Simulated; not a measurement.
Results of a calculation; reference values are marked as such.
Species: Sg4+. Configuration: [Rn] 5f14 6d2. Code: a radial shooting solver on a logarithmic mesh with Libxc functionals. Model: Dirac Kohn-Sham, LDA (Slater exchange, Perdew-Wang correlation), spin-unpolarised, spherical densities, point nucleus; open shells fill j = l - 1/2 first.

Radial electron density D(r) = 4 pi r^2 rho(r):

r (bohr)   D(r) (e/bohr)
0.0004748          23.54
0.0005527          28.06
0.0006435          33.36
0.0007431          39.18
0.0008651          46.27
0.001007           54.39
0.001172           63.63
0.001365           74.00
0.001576           84.85
0.001835           97.28
0.002136           110.5
0.002487           124.3
0.002895           138.1
0.003371           151.2
0.003893           162.5
0.004532           172.3
0.005276           179.2
0.006142           182.3
0.00715            181.5
0.008258           177.3
0.009613           170.2
0.01119            162.3
0.01303            156.3
0.01517            154.8
0.01752            159.6
0.02039            171.2
0.02374            187.3
0.02764            202.9
0.03217            211.7
0.03716            209.9
0.04326            197.9
0.05036            182.5
0.05862            174.4
0.06825            180.8
0.07945            198.4
0.09176            211.9
0.1068             208.1
0.1244             183.5
0.1448             154.8
0.1685             143.5
0.1946             152.3
0.2266             163.2
0.2638             152.9
0.3071             119.7
0.3575             84.17
0.4129             65.82
0.4806             62.51
0.5595             62.58
0.6514             56.60
0.7583             45.58
0.8758             34.93
1.02               25.81
1.187              18.61
1.382              12.63
1.609              7.790
1.873              4.291
2.163              2.183
2.518             0.9474
2.931             0.3578
3.412             0.1138
3.972            0.02896
4.588           0.006085
5.341          0.0008319

D(r) has 5 maxima, at r = 0.00644, 0.0338, 0.0963, 0.230, 0.529 bohr, and minima at 0.0146, 0.0596, 0.167, 0.469 bohr, inside which lie 2.17, 10.69, 30.26, 63.96 electrons.

Timing: the calculation behind this needed 0.31 s of wall time on one thread (processor not recorded).
